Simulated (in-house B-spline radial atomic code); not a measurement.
# Removing one electron from Mc3+

Closed shell [Rn] 5f14 6d10 7s2. Computed with an all-electron radial atomic-structure program (B-spline basis): Koopmans values of Dirac-Hartree-Fock plus a diagonal self-energy, in second order or with its direct term screened (direct RPA, with the hole-particle interaction, or full time-dependent Hartree-Fock), linearised in energy; no-pair Dirac-Coulomb Hamiltonian, finite nucleus. Shifts add to the Koopmans value (the ΔSCF shift is orbital relaxation alone); the final value takes TDHF screening with Breit and QED.

The configuration is carried over from the isoelectronic series.

Command:
```bash
python run_mb.py task.json out
```
Settings (nuclear radius in fm, box in bohr, cutoff in hartree):
```
basis_form          2
Z                   115
core_configuration  [Rn] 5f14 6d10 7s2
rms_radius          6.10357
mass_number         290
speed_of_light      137.036
box_radius          13.958
lmax                7
intervals           62
virtual_cutoff      52900.0
```

Cost of the run: 73 s on 1 thread of Intel(R) Xeon(R) 6975P-C, on a shared host.

Energies in eV:

```tsv
subshell	Koopmans	ΔSCF shift	second order	direct RPA	hole-particle	TDHF	Breit + QED	final
7s1/2	47.19	-0.490	?	?	?	?	?	?
6d5/2	52.46	-1.198	0.089	0.347	0.138	0.191	0.049	52.70
```

(1) What does the self-energy do to 7s1/2?

Answers

(1) It shifts the removal energy by 2.026 eV in second order, 0.985 with direct RPA, 1.024 with the hole-particle term and 1.161 with TDHF screening (quasi-particle weight 0.971); Breit and QED add -0.182 eV. The final value is 48.17 eV.
